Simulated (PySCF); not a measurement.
Sn(vinyl)3I (SMILES C=[CH][Sn]([I])([CH]=C)[CH]=C): shieldings with and without spin–orbit coupling

Geometry:
| atom | x (Å) | y (Å) | z (Å) |
| --- | --- | --- | --- |
| Sn1 | 0.025 | -0.003 | 0.013 |
| C2 | -0.252 | -0.008 | 2.132 |
| C3 | -1.024 | -0.886 | 2.777 |
| H4 | 0.272 | 0.767 | 2.706 |
| H5 | -1.567 | -1.681 | 2.254 |
| H6 | -1.147 | -0.849 | 3.867 |
| C7 | 2.079 | -0.196 | -0.543 |
| C8 | 2.562 | -1.232 | -1.232 |
| H9 | 2.759 | 0.611 | -0.242 |
| H10 | 1.925 | -2.063 | -1.557 |
| H11 | 3.622 | -1.297 | -1.504 |
| C12 | -0.913 | 1.682 | -0.906 |
| C13 | -1.910 | 1.586 | -1.789 |
| H14 | -0.543 | 2.675 | -0.619 |
| H15 | -2.317 | 0.619 | -2.107 |
| H16 | -2.369 | 2.477 | -2.236 |
| I17 | -1.233 | -2.201 | -0.954 |

Calculated values (PySCF 2.14.0): GIAO shieldings, PBE0/pcSseg-1 (x2c-TZVPall-2c with s functions decontracted on I, x2c-TZVPall-2c with s functions decontracted on Sn), isolated molecule, Gaussian nuclear model, structure from PBE0-D3(BJ)/def2-SVP.

Equivalent atoms are averaged.

Isotropic shieldings, SFX2C-1e:
| atoms | σ (ppm) |
| --- | --- |
| I17 | 5362 |
| Sn1 | 2468 |
| C2/C7/C12 | 40.9 |
| C3/C8/C13 | 39.0 |
| H4/H9/H14 | 24.65 |
| H5/H6/H10/H11/H15/H16 | 24.68 |

(1) What does spin–orbit coupling add to each value?

(2) How much does spin–orbit coupling lower the total energy, and what happens to the HOMO–LUMO gap?

Results:

(1) 
```csv
atoms,place against the nearest atom past Zn,spin change,"σ, full (ppm)"
I17,itself,+1152,6514
Sn1,itself,+904,3373
C2/C7/C12,bonded,+0.2,41.2
C3/C8/C13,2 bonds away,-2.3,36.7
H4/H9/H14,2 bonds away,+0.01,24.66
H5/H6/H10/H11/H15/H16,3 bonds away,+0.03,24.71
```

Spin change: spin–orbit X2C less spin-free X2C; at a heavy nucleus it also holds the spin-dependent field terms, which shield all compounds of the element alike (a few ppm at F already). Among H and C the largest spin change is at C3/C8/C13 (2 bonds away): deshielded by 2.3 ppm, so its chemical shift rises against a spin-free estimate.

(2) With screened-nuclear spin–orbit coupling the energy falls by 55.8 eV, nearly all of it in the cores of the heavy atoms; the gap goes from 6.69 to 6.40 eV.

Run times: of two timed runs behind this (inputs of 17 atoms), the shorter needed 8.1 min of wall time and the longer 26 min, on one thread of Arm Neoverse N1. The hosts were shared, so the times are rough.
